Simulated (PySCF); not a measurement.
## Ionisation energy of At³⁺ by level of theory

At³⁺ [Xe] 4f14 5d10 6s2 6p2 [6p1/2^2, M_J = 0] → At⁴⁺ [Xe] 4f14 5d10 6s2 6p1 [6p1/2^1, M_J = 1/2], as a difference of total energies. Calculation: PySCF 2.14, in x2c-SVPall-2c (7s11p7d2f, 89 functions); the two-component X2C-1e Hamiltonian. Correlated levels: [Kr] 4d10 4f14 frozen; the 22 highest virtual spinors dropped. "Screened" scales the spin-orbit matrix elements by Boettger's factors to mimic the two-electron term; Breit and QED terms are absent.

```
                    method  ionisation energy (eV)  difference from reference (eV)
           GHF (spin-free)                  37.016                          -2.634
          GMP2 (spin-free)                  37.238                          -2.412
 GHF (screened spin-orbit)                  38.547                          -1.103
GMP2 (screened spin-orbit)                  38.850                          -0.800
```

Reference: 39.65 eV (semi-empirical (NIST evaluation); NIST Atomic Spectra Database, ionization energies).

The spin-free rows relax to the high-spin LS determinant and lack the spin-orbit shift.

Errors of the correlated levels include the incompleteness of this basis and the frozen core.

The labels give the starting determinants; with spin-orbit coupling the two ends relaxed to ⟨J²⟩ = 0.00, ⟨L²⟩ = 1.52, ⟨S²⟩ = 1.52 and ⟨J²⟩ = 0.75, ⟨L²⟩ = 2.22, ⟨S²⟩ = 0.96.
